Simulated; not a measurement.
Reaction (formal exchange of groups at the Se–C bond): `[SiH3]B1NC1[SeH]` + `[SeH][SiH2][SeH]` → `[SeH][SiH]([SeH])[SeH]` + `[SiH3]B1CN1`

Isolated molecules relaxed with PBE0-D4/def2-TZVP; ΔE leaves out vibrations. CCSD(T)/CBS is the MP2 limit (def2-TZVPP, def2-QZVPP) plus CCSD(T) − MP2 in def2-TZVPP, frozen cores. Functionals use def2-TZVPP. For Se outer-core shells are correlated without core-valence functions, which leaves a few kJ/mol of doubt a bond. Scalar relativity is left out up to krypton. Each species was taken in one conformer, which may not be the lowest.

| level | ΔE (kcal/mol) |
| --- | --- |
| ωB97X-V | -22.8 |
| B2PLYP | -22.5 |

**Question.** What does CCSD(T)/CBS give? (Estimate.)

**Answer.** Computed: -23.6 kcal/mol. The listed levels differ from it by 0.8, 1.1 kcal/mol.

Largest T1 diagnostic among the species: 0.014.

The D4 term adds −0.9 kcal/mol with B3LYP and −0.4 kcal/mol with PBE0; it sums over pairs of atoms, weighted by their polarisabilities, and B3LYP, whose exchange is more repulsive, gets the larger term. From PBE to PBE0 (25 % exact exchange), in def2-TZVPP and without D4, ΔE moves by −1.0 kcal/mol.

B3LYP here is the variant with VWN-RPA as its local correlation; programs differ in this.

CCSD(T)/CBS has its own doubt, a few kJ/mol and more with outer-core shells, so smaller differences from it don't rank the levels.

Wall times of runs on species here (7 to 11 atoms): PBE0-D4/def2-TZVPP single point (4 runs), 2.1 to 8 s each; PBE0-D4/def2-TZVP vibrational analysis (3 runs), 67 s to 2.4 min each. They ran on 2 to 4 threads of various AMD EPYC and Arm Neoverse processors (where recorded). Some hosts were shared, and the program was a development build.
